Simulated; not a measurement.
The numbers below are computed, except where a source is named.
Fe4+, configuration [Ar] 3d4.

Code: a radial shooting solver on a logarithmic mesh with Libxc functionals. Model: Dirac Kohn-Sham, BLYP, spin-unpolarised, spherical densities, point nucleus; open shells fill j = l - 1/2 first.

Energy parts (eV):
| part | energy |
|---|---|
| total | -34522.727 |
| kinetic | 35009.424 |
| electron-nucleus | -81304.062 |
| Hartree | 13246.842 |
| exchange-correlation | -1474.931 |

Orbitals (lengths in bohr, moments of r in powers of bohr; <r^-3> diverges for s and p1/2; r(max) is where P^2 peaks):
| orbital | occ. | eigenvalue (eV) | <r> | r(max) | <r^-3> | <r^2> | small-component weight |
|---|---|---|---|---|---|---|---|
| 1s1/2 | 2 | -7060.409 | 0.05845 | 0.03826 | - | 0.004595 | 8.75e-03 |
| 2s1/2 | 2 | -881.2444 | 0.2668 | 0.2225 | - | 0.08409 | 1.60e-03 |
| 2p1/2 | 2 | -768.4762 | 0.2334 | 0.1781 | - | 0.06707 | 1.59e-03 |
| 2p3/2 | 4 | -755.9883 | 0.2365 | 0.1806 | 469.4 | 0.06869 | 1.57e-03 |
| 3s1/2 | 2 | -152.1122 | 0.7951 | 0.6953 | - | 0.7272 | 3.64e-04 |
| 3p1/2 | 2 | -118.8036 | 0.8240 | 0.6997 | - | 0.7952 | 3.27e-04 |
| 3p3/2 | 4 | -117.1569 | 0.8322 | 0.7066 | 62.32 | 0.8108 | 3.22e-04 |
| 3d3/2 | 4 | -63.3975 | 0.9218 | 0.6738 | 6.391 | 1.051 | 2.36e-04 |
| 3d5/2 | 0 | -63.1981 | 0.9247 | 0.6758 | 6.289 | 1.057 | 2.35e-04 |
| 4s1/2 | 0 | -44.2813 | 2.088 | 1.909 | - | 4.896 | 7.70e-05 |
| 4p1/2 | 0 | -36.2187 | 2.311 | 2.113 | - | 6.017 | 6.56e-05 |
| 4p3/2 | 0 | -35.9778 | 2.326 | 2.129 | 9.174 | 6.092 | 6.50e-05 |

The highest occupied level is 3d3/2 at -63.397 eV. Summed over all electrons, <r^2> = 11.08 bohr^2, which gives a Langevin (diamagnetic) susceptibility term of -8.77 x 10^-6 cm^3/mol. For comparison, the ionisation energy in NIST's Atomic Spectra Database is 75.0 eV (semi-empirical). In exact Kohn-Sham theory the highest level is minus the ionisation energy, but local and semilocal functionals leave it too shallow, through self-interaction and a potential that decays too fast; potentials with the right tail come closer. The density falls to 0.001 e/bohr^3 at r = 2.52 bohr.

Beside tabulated values, note that spin-unpolarised runs miss the spin-polarisation part of the exchange energy of open shells.

Cost: the calculation behind this took 0.13 s of wall time on one thread (processor not recorded).
